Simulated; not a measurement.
At, configuration [Xe] 4f13 5d10 6s2 6p6 (not the ground configuration). Method: scalar-relativistic Kohn-Sham, r2SCAN, spin-unpolarised, spherical densities, finite nucleus; meta-GGA in the generalised Kohn-Sham scheme; Fermi nuclear charge, rms radius 5.5391 fm; computed with a radial shooting solver on a logarithmic mesh with Libxc functionals.

Unscreened Slater integrals over Kohn-Sham orbitals (eV).

F0(6p,6p): 9.9075
F2(6p,6p): 5.3132
F0(6p,6s): 11.061
G1(6p,6s): 6.7430
F0(6p,5d): 12.348
F2(6p,5d): 3.7449
G1(6p,5d): 1.2191
G3(6p,5d): 1.0904
F0(6p,5p): 12.613
F2(6p,5p): 3.0078
G0(6p,5p): 0.49144
G2(6p,5p): 0.66877
F0(6s,6s): 12.892
F0(6s,5d): 15.374
G2(6s,5d): 2.7651
F0(6s,5p): 15.880
G1(6s,5p): 1.2340
F0(5d,5d): 22.628
F2(5d,5d): 11.937
F4(5d,5d): 8.0552
F0(5d,5p): 24.755
F2(5d,5p): 12.784
G1(5d,5p): 15.798
G3(5d,5p): 9.9066
F0(5p,5p): 27.750
F2(5p,5p): 15.006

The calculation behind this needed 0.24 s on one thread (processor not recorded).
